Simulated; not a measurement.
The numbers below are computed, except where a source is named.
Ir+, 76 electrons, occupied as [Xe] 4f14 5d7 6s1. Code: a radial shooting solver on a logarithmic mesh with Libxc functionals. Model: Dirac Kohn-Sham, exchange-only LDA, spin-unpolarised, spherical densities, finite nucleus; open shells are shared between the two j in proportion to 2j + 1; Fermi nuclear charge, rms radius 5.4032 fm.

Spin-orbit splittings of the eigenvalues, e(l+1/2) - e(l-1/2), with zeta = 2 splitting/(2l+1) and mean radii in bohr:

shell  occ.  splitting (eV)  zeta (eV)  <r> j=l-1/2  <r> j=l+1/2
2p        6            1626       1084      0.06019      0.06850
3p        6           355.8      237.2       0.1802       0.1955
3d       10           76.97      30.79       0.1705       0.1752
4p        6           84.40      56.27       0.4268       0.4608
4d       10           15.67      6.267       0.4722       0.4836
4f       14           3.120     0.8915       0.5318       0.5395
5p        6           13.71      9.138        1.064        1.165
5d        7           1.261     0.5044        1.646        1.714
6p        0          0.9797     0.6531        3.443        3.799

Time and hardware: the calculation behind this took 0.14 s of wall time on one thread (processor not recorded).
